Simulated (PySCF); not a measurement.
Electronic structure of Th⁵⁶⁺ (thorium, charge +56) at the UHF level

Configuration: [Ar] 3d10 4s2 4p4, high-spin 3P determinant. All numbers are calculated (PySCF 2.14, no relativity, point nucleus, in an uncontracted even-tempered set (17 s from 7.7 bohr⁻², ratio 2.5; 11 p from 10 bohr⁻², ratio 2.5; 8 d from 18 bohr⁻², ratio 2.5; 4 f from 51 bohr⁻², ratio 2.7; 4 g from 76 bohr⁻², ratio 2.7)).

| Property | Result |
| --- | --- |
| Total energy | -21895.030869 hartree |
| One-electron energy | -25508.9059 hartree |
| Hartree (Coulomb) energy | 3906.9295 hartree |
| Exchange energy | -293.0544 hartree |
| Kinetic energy | 21892.70642 hartree |
| ⟨S²⟩ | 2.0018 |
| ⟨L²⟩ | 2.005 |
| Sum of ⟨r⟩ | 5.269 bohr |
| Sum of ⟨r²⟩ | 1.283 bohr² |
| Traceless quadrupole moment −½Σ⟨3z² − r²⟩ along its main axis | -0.0505 e·bohr² |
| Density at the nucleus (Gaussians lack the cusp) | 520000 bohr⁻³ |
| Spin density at the nucleus | 7.90 bohr⁻³ |

```json
{"shell": "1s α", "electrons": "1", "mean orbital energy (hartree)": "-3666.83428", "spread (hartree)": "0", "rms radius, mean of both spins (bohr)": "0.0194"}
{"shell": "1s β", "electrons": "1", "mean orbital energy (hartree)": "-3666.63470", "spread (hartree)": "0", "rms radius, mean of both spins (bohr)": "0.0194"}
{"shell": "2s α", "electrons": "1", "mean orbital energy (hartree)": "-733.37191", "spread (hartree)": "0", "rms radius, mean of both spins (bohr)": "0.0760"}
{"shell": "2s β", "electrons": "1", "mean orbital energy (hartree)": "-733.25574", "spread (hartree)": "0", "rms radius, mean of both spins (bohr)": "0.0760"}
{"shell": "2p α", "electrons": "3", "mean orbital energy (hartree)": "-712.39736", "spread (hartree)": "0.13505", "rms radius, mean of both spins (bohr)": "0.0652"}
{"shell": "2p β", "electrons": "3", "mean orbital energy (hartree)": "-712.19989", "spread (hartree)": "0.06692", "rms radius, mean of both spins (bohr)": "0.0652"}
{"shell": "3s α", "electrons": "1", "mean orbital energy (hartree)": "-265.34634", "spread (hartree)": "0", "rms radius, mean of both spins (bohr)": "0.183"}
{"shell": "3s β", "electrons": "1", "mean orbital energy (hartree)": "-265.15235", "spread (hartree)": "0", "rms radius, mean of both spins (bohr)": "0.183"}
{"shell": "3p α", "electrons": "3", "mean orbital energy (hartree)": "-255.49159", "spread (hartree)": "0.26001", "rms radius, mean of both spins (bohr)": "0.175"}
{"shell": "3p β", "electrons": "3", "mean orbital energy (hartree)": "-255.20209", "spread (hartree)": "0.05351", "rms radius, mean of both spins (bohr)": "0.175"}
{"shell": "3d α", "electrons": "5", "mean orbital energy (hartree)": "-237.60019", "spread (hartree)": "0.22553", "rms radius, mean of both spins (bohr)": "0.152"}
{"shell": "3d β", "electrons": "5", "mean orbital energy (hartree)": "-237.45855", "spread (hartree)": "0.11727", "rms radius, mean of both spins (bohr)": "0.152"}
{"shell": "4s α", "electrons": "1", "mean orbital energy (hartree)": "-131.62714", "spread (hartree)": "0", "rms radius, mean of both spins (bohr)": "0.362"}
{"shell": "4s β", "electrons": "1", "mean orbital energy (hartree)": "-130.45620", "spread (hartree)": "0", "rms radius, mean of both spins (bohr)": "0.362"}
{"shell": "4p α", "electrons": "3", "mean orbital energy (hartree)": "-126.95904", "spread (hartree)": "0.35791", "rms radius, mean of both spins (bohr)": "0.355"}
{"shell": "4p β", "electrons": "1", "mean orbital energy (hartree)": "-126.43368", "spread (hartree)": "0", "rms radius, mean of both spins (bohr)": "0.355"}
```

A non-relativistic calculation at this Z misses sizeable relativistic shifts. Spin-orbit coupling is strong in this species (close to jj coupling), so the high-spin LS determinant is a model state, not a physical level.

Spin-orbit constants ζ (cm⁻¹) from the X2C one-electron operator on these orbitals (non-relativistic here): bare nucleus, nucleus screened by l(l+1)(2l+1)/3 electrons, and screened by the Breit-Pauli mean field of the electrons.

```csv
shell,bare,screened nucleus,mean field
2p,10640000,10410000,10280000
3p,2403000,2350000,2318000
3d,547600,486800,479400
4p,796700,779000,768500
```

To first order the Landé constant is A = -384200 cm⁻¹, so the lowest level has J = 2 and lies 47.6 eV below the centre of the term. This holds in LS coupling only, and this species is close to jj coupling.
